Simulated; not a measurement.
A set of 12 reactions (redistribution), with CCSD(T)/CBS values in kJ/mol:

```csv
reaction,ΔE
`[SH][In]([SH])[Cl]` + `C[N](C)[Ga]([OH])[SH]` → `C[N](C)[In]([SH])[Cl]` + `[OH][Ga]([SH])[SH]`,25.6
`[CH3][Mo](=[O])(=[S])[Cl]` + `CB(F)CCl` → `[O]=[Mo]([F])(=[S])[Cl]` + `CB(C)CCl`,33.7
`N#C[SiH2]C#N` + `C[Se]P` → `N#C[SiH2]P` + `C[Se]C#N`,48.6
`C#[C][In]([Cl])[Cl]` + `C[S][GeH2][Cl]` → `C[S][In]([Cl])[Cl]` + `C#[C][GeH2][Cl]`,-26.5
`[SiH3][CH2][SnH2][Cl]` + `[OH][GeH3]` → `[OH][SnH2][CH2][SiH3]` + `[Cl][GeH3]`,26.0
`CC[SiH2][SeH]` + `O[SiH2]C[SiH2]O` → `O[SiH2][SiH2][SeH]` + `CCC[SiH2]O`,75.0
`N#[C][Sn]([F])([F])[C]#N` + `[InH3]` → `N#[C][SnH]([F])[F]` + `N#[C][InH2]`,-64.9
`[AuH]` + `[OH][Ga]([Cl])[Br]` → `[Br][Au]` + `[OH][GaH][Cl]`,73.0
`C=C[Se][Si](F)(F)F` + `[OH][GeH3]` → `C=C[Se][GeH3]` + `O[Si](F)(F)F`,-100.0
`F[Si]1(Cl)CO1` + `C[O][Ge]([F])([F])[SeH]` → `CO[Si]1(Cl)CO1` + `[F][Ge]([F])([F])[SeH]`,14.5
`C[SiH2][SiH2]Br` + `BOC[SiH](F)F` → `BOC[SiH2]Br` + `C[SiH2][SiH](F)F`,14.3
`O[SiH](O)[SiH](Cl)Cl` + `[F][Ge][Cl]` → `O[SiH](F)[SiH](Cl)Cl` + `[OH][Ge][Cl]`,-21.7
```

Program: an electronic-structure code. Geometries: PBE0-D4/def2-TZVP. ΔE: electronic, gas phase. CBS: MP2 limit from def2 TZ/QZ plus the TZ coupled-cluster correction, frozen cores. DFT in def2-TZVPP. Elements past krypton have def2 core potentials. For Au, Br, Ga, Ge, In, Mo, Se, Sn outer-core shells are correlated without core-valence functions, which leaves a few kJ/mol of doubt a bond. Scalar relativity is left out up to krypton. One conformer a species, not always the lowest.

**Question.** Give the mean, mean absolute and largest difference (level minus CCSD(T)/CBS, kJ/mol) for: PBE-D4, r2SCAN-D4, PBE0-D4, ωB97X-V, ωB97M-V, PBE, r2SCAN, HF/def2-TZVPP, MP2/def2-TZVPP, CCSD(T)/def2-TZVPP, HF/def2-QZVPP, MP2/def2-QZVPP, SCS-MP2/def2-QZVPP, MP2/CBS(def2). (Best estimate.)

**Answer.** The program gave:
```tsv
level	mean	mean absolute	largest
PBE-D4	-3.5	6.9	-20.3
r2SCAN-D4	-2.2	4.1	-18.1
PBE0-D4	-2.5	4.3	-11.7
ωB97X-V	-2.5	5.5	-18.8
ωB97M-V	-1.1	4.5	-18.2
PBE	-4.2	6.2	-19.9
r2SCAN	-2.4	4.1	-17.9
HF/def2-TZVPP	-1.8	10.0	-45.6
MP2/def2-TZVPP	1.8	3.4	17.0
CCSD(T)/def2-TZVPP	0.5	1.8	-5.7
HF/def2-QZVPP	-2.1	10.3	-48.4
MP2/def2-QZVPP	1.3	2.8	13.4
SCS-MP2/def2-QZVPP	1.1	2.1	6.9
MP2/CBS(def2)	1.2	2.9	12.5
```

The largest T1 diagnostic in the set is 0.027, for `[AuH]` (customary mark 0.02).

CCSD(T)/CBS is a level of theory with its own doubt, and the functionals carry their triple-zeta basis error, so these figures describe this set and don't rank the functionals.

Wall times of runs on species here (2 to 15 atoms): PBE-D4/def2-TZVPP single point (47 runs), 0.4 to 21 s each on 2 to 4 threads, plus one NVIDIA H100 GPU for 6 of the runs; B97M-V/def2-TZVPP single point (30 runs), 1.1 to 32 s each on 2 to 4 threads; MP2/def2-QZVPP single point (41 runs), 3.1 to 35 s each on 2 to 4 threads, plus one NVIDIA H100 GPU for 6 of the runs; PBE0-D4/def2-TZVP vibrational analysis (29 runs), 6.5 s to 4 min each on 2 to 4 threads. They ran on various AMD EPYC, Arm Neoverse and Intel Xeon processors (where recorded). Some hosts and some GPUs were shared, and the program was a development build.
